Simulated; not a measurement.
Values are calculated unless marked as measured or tabulated.
Li II, configuration 2s2 (not the ground configuration).

Code: a radial shooting solver on a logarithmic mesh with Libxc functionals. Model: non-relativistic Kohn-Sham, OLYP, spin-unpolarised, spherical densities, point nucleus.

Energy parts (hartree):
total: -1.88072
kinetic: 1.85193
electron-nucleus: -4.08947
Hartree: 0.83894
exchange-correlation: -0.48213

Orbitals (lengths in bohr, moments of r in powers of bohr; r(max) is where P^2 peaks):
\begin{tabular}{lrrrrrr}
orbital & occ. & eigenvalue (hartree) & <1/r> & r(max) & <r^2> & <r> \\ \hline
2s & 2 & -0.58858 & 0.6816 & 1.827 & 5.467 & 2.156 \\
\end{tabular}

The highest occupied level is 2s at -16.016 eV. Summed over all electrons, <r^2> = 10.93 bohr^2, which gives a Langevin (diamagnetic) susceptibility term of -8.66 x 10^-6 cm^3/mol. Virial ratio -V/T = 2.01555. The electron density at the nucleus is 1.804 e/bohr^3. The density falls to 0.001 e/bohr^3 at r = 3.70 bohr.

Time and hardware: the run behind this took 0.04 s of wall time on one thread (processor not recorded).
